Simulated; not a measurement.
Values are calculated unless marked as measured or tabulated.
Question: Coulomb parameter of the 5f shell of the plutonium ion Pu3+ in the model configuration [Rn] 5f3.5 7s1.5, as a second difference U = [E(n + 0.5) + E(n - 0.5) - 2 E(n)] / (0.5)^2 with all orbitals relaxed. "Bare": the charge of the atom changes with n. "Screened": the 7s shell takes up the change at fixed total charge, which measures U(5f,5f) + U(7s,7s) - 2 U(5f,7s). Code: a radial shooting solver on a logarithmic mesh with Libxc functionals. Model: scalar-relativistic Kohn-Sham, PBE, spin-unpolarised, spherical densities, finite nucleus; Fermi nuclear charge, rms radius 5.8948 fm. Estimate both.

Answer: U(bare) = 14.974 eV, U(screened by 7s) = 4.348 eV, against the Slater integral F0(5f,5f) = 20.367 eV with frozen orbitals.

Time and hardware: 5 timed runs behind this needed 0.23 s of wall time each, on one thread (processor not recorded).
